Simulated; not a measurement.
Reactions of `[Cl][SnH2][Cl]`.

Isolated molecules relaxed with PBE0-D4/def2-TZVP; ΔE leaves out vibrations. CCSD(T)/CBS adds triple-zeta CCSD(T) − MP2 to the extrapolated MP2 energy (def2 sets, frozen cores). This one scheme is used for every species. Functionals use def2-TZVPP. Elements past krypton have def2 core potentials. For Se, Sn outer-core shells are correlated without core-valence functions, which leaves a few kJ/mol of doubt a bond. Scalar relativity is left out up to krypton. Each species was taken in one conformer, which may not be the lowest.

```csv
reaction,ωB97X-V (eV),PBE-D4 (eV),CCSD/CBS(def2) (eV),CCSD(T)/CBS(def2) (eV)
`[Cl][SnH2][Cl]` + H₂Se → `[Cl][SnH2][SeH]` + HCl,0.14,0.07,0.08,0.07
`[Cl][SnH2][Cl]` + CH₄ → `[CH3][SnH2][Cl]` + HCl,1.11,1.09,1.08,1.06
`[Cl][SnH2][Cl]` + `FCS` → `FC[S][SnH2][Cl]` + HCl,0.32,0.24,0.29,0.26
`[Cl][SnH2][Cl]` + CH₃SH → `C[S][SnH2][Cl]` + HCl,0.32,0.23,0.28,0.25
```

Largest T1 diagnostic: 0.012, for `FC[S][SnH2][Cl]`.

Wall times of runs on species here: PBE0-D4/def2-TZVP vibrational analysis (9 runs), 1.5 s to 5.9 min each. They ran on 2 to 4 threads of various AMD EPYC, Arm Neoverse and Intel Xeon processors (where recorded). Some shared hosts; development build.
